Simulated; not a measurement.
Cost and result up the ladder for SbH2(tBu) (C4H11Sb) (16 atoms). Charge 0, multiplicity 1. Geometry: r2SCAN-D4/def2-SVP.

```xyz
16

C     0.031   -0.086    0.094
C     0.671   -1.419   -0.299
C     0.732    0.500    1.320
C     0.086    0.897   -1.073
Sb   -2.086   -0.512    0.683
H    -2.518    1.153    0.672
H    -2.605   -0.679   -0.948
H     1.733   -1.260   -0.568
H     0.647   -2.151    0.525
H     0.176   -1.872   -1.174
H     0.709   -0.187    2.182
H     0.284    1.458    1.634
H     1.796    0.697    1.086
H    -0.380    1.863   -0.821
H    -0.418    0.502   -1.969
H     1.142    1.096   -1.344
```

The program on 4 threads of Arm Neoverse V2 on a shared host. Times are rough, and most runs start from the orbitals of an earlier one. PBE0-D4/def2-TZVP serves as the yardstick here, not as an exact answer. Differences are given only for rows in sets of like size (and for xTB, whose basis is part of the method), since another set adds its own error. Binding counts from free atoms at the same level (C triplet, Sb quartet, H doublet; other spins of the atoms weren't run), without zero-point energy or a counterpoise term.

In the def2 sets Sb takes a core potential; there is no spin–orbit coupling. HSE06 is defined as in plane-wave codes, on full-range PBE exchange. Correlated methods freeze 8 core orbitals; core or outer-core shells of Sb are correlated, in sets that lack core-valence functions. The rows differ in basis, and correlated rows in double-zeta sets carry the largest basis error. Another isomer (singlet) lies 0.35 eV lower at PBE0-D4/def2-TZVP; other spin states weren't run for this one.

Correlated methods converge slowly with the basis, most of all in double-zeta sets.

```
                         level  functions  wall time  binding energy per atom (eV)  difference from PBE0-D4/def2-TZVP (eV)
               PBE-D4/def2-SVP        137      1.4 s                          3.81                                       –
              PBE0-D4/def2-SVP        137        2 s                          3.77                                       –
PBE-D4/def2-TZVP (with forces)        240      3.5 s                          3.79                                    0.04
            BHLYP-D4/def2-TZVP        240        4 s                          3.66                                   -0.09
                 MP2/def2-TZVP        240      4.1 s                          3.60                                   -0.14
            HSE06-D4/def2-TZVP        240      4.3 s                          3.74                                    0.00
             PBE0-D4/def2-TZVP        240      4.8 s                          3.74                                    0.00
           r2SCAN-D4/def2-TZVP        240        6 s                          3.73                                   -0.01
              B97M-V/def2-TZVP        240       13 s                          3.74                                    0.00
              CCSD(T)/def2-SVP        137       28 s                          3.57                                       –
```
